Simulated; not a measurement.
Cost and result up the ladder for Au(PMe2H)Me (C₃H₁₀AuP) (15 atoms). Total charge 0; singlet. Geometry: PBE0-D4/def2-SVP.

Cartesian coordinates in Å:
```
Au -0.405 0.463 1.384
C 0.034 0.745 -2.120
C 0.700 -1.858 -1.054
C -0.370 1.252 3.286
P -0.401 -0.421 -0.777
H -1.638 -0.932 -1.254
H -0.681 1.580 -2.115
H 0.025 0.260 -3.107
H 1.035 1.155 -1.923
H 1.731 -1.567 -0.808
H 0.406 -2.670 -0.374
H 0.658 -2.216 -2.093
H 0.626 1.656 3.530
H -0.617 0.482 4.037
H -1.102 2.070 3.388
```

The program on 4 threads of Arm Neoverse V1 on a shared host. Times are rough, and most runs start from the orbitals of an earlier one. CAM-B3LYP-D4/def2-TZVP serves as the yardstick here, not as an exact answer. Differences are given only for rows in sets of like size (and for xTB, whose basis is part of the method), since another set adds its own error. Binding counts from free atoms at the same level (Au doublet, C triplet, P quartet, H doublet; other spins of the atoms weren't run), without zero-point energy or a counterpoise term.

In the def2 sets Au takes a core potential; there is no spin–orbit coupling. B3LYP takes the VWN-RPA correlation. Correlated methods freeze 8 core orbitals; core or outer-core shells of Au are correlated, in sets that lack core-valence functions. The rows differ in basis, and correlated rows in double-zeta sets carry the largest basis error. No other spin state of charge 0 was run. Another isomer (singlet) lies 0.32 eV lower at PBE0-D4/def2-TZVP; other spin states weren't run for this one.

Correlated methods converge slowly with the basis, most of all in double-zeta sets.

| level | functions | wall time | binding energy per atom (eV) | difference from CAM-B3LYP-D4/def2-TZVP (eV) |
| --- | --- | --- | --- | --- |
| PBE-D4/def2-SVP | 142 | 1.4 s | 3.65 | – |
| PBE0-D4/def2-SVP | 142 | 1.9 s | 3.60 | – |
| PBE-D4/def2-TZVP (with forces) | 230 | 3.2 s | 3.65 | 0.04 |
| MP2/def2-TZVP | 230 | 3.4 s | 3.50 | -0.11 |
| B3LYP-D4/def2-TZVP | 230 | 3.6 s | 3.60 | -0.01 |
| PBE0-D4/def2-TZVP | 230 | 3.9 s | 3.61 | 0.00 |
| CAM-B3LYP-D4/def2-TZVP | 230 | 4.3 s | 3.61 | 0.00 |
| r2SCAN-D4/def2-TZVP | 230 | 5.5 s | 3.62 | 0.01 |
| CCSD(T)/def2-SVP | 142 | 39 s | 3.41 | – |
